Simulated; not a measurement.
SiMe4 (C₄H₁₂Si), relaxed as a singlet with RKS r2SCAN-D4/def2-SVP, starting from the GFN2-xTB geometry. Force threshold 0.02 eV/Å.

Start:

| atom | x (Å) | y (Å) | z (Å) |
| --- | --- | --- | --- |
| C1 | 1.551 | 1.044 | -0.383 |
| C2 | -0.617 | -0.832 | -1.604 |
| C3 | -1.371 | 1.129 | 0.701 |
| C4 | 0.436 | -1.341 | 1.286 |
| Si5 | 0.000 | 0.000 | -0.001 |
| H6 | 2.359 | 0.427 | -0.766 |
| H7 | 1.919 | 1.548 | 0.506 |
| H8 | 1.343 | 1.807 | -1.128 |
| H9 | -1.502 | -1.436 | -1.423 |
| H10 | 0.142 | -1.483 | -2.029 |
| H11 | -0.874 | -0.095 | -2.360 |
| H12 | -2.273 | 0.566 | 0.922 |
| H13 | -1.638 | 1.913 | -0.002 |
| H14 | -1.053 | 1.611 | 1.622 |
| H15 | 0.789 | -0.900 | 2.213 |
| H16 | 1.217 | -2.002 | 0.920 |
| H17 | -0.427 | -1.956 | 1.525 |

(1) Estimate the energy that the relaxation releases and the steps that it takes.

(2) Does the start keep its bonding and symmetry?

(3) Predict the relaxed structure.

## Answers

(1) 7.5 kJ/mol, in 4 steps; 6.5 s on 4 threads of Arm Neoverse V2 on a shared host. No frequencies were taken in this run, so the end may be a saddle point.

(2) By distances, no bond broke or formed. The bond that changes most is C3–Si5, from 1.91 to 1.89 Å (atoms count from 1). Point group Td at the start, Td at the end, both within 0.05 Å.

(3) 
```xyz
17

C     1.533    1.031   -0.377
C    -0.609   -0.822   -1.584
C    -1.354    1.116    0.690
C     0.430   -1.325    1.270
Si    0.000    0.000    0.000
H     2.348    0.407   -0.780
H     1.914    1.530    0.530
H     1.316    1.816   -1.121
H    -1.507   -1.435   -1.398
H     0.161   -1.483   -2.015
H    -0.871   -0.073   -2.350
H    -2.268    0.543    0.920
H    -1.629    1.905   -0.029
H    -1.030    1.612    1.620
H     0.791   -0.877    2.211
H     1.222   -1.997    0.897
H    -0.446   -1.948    1.514
```
Bond lengths: 4 × C–Si 1.89 Å; 12 × C–H 1.10 Å.
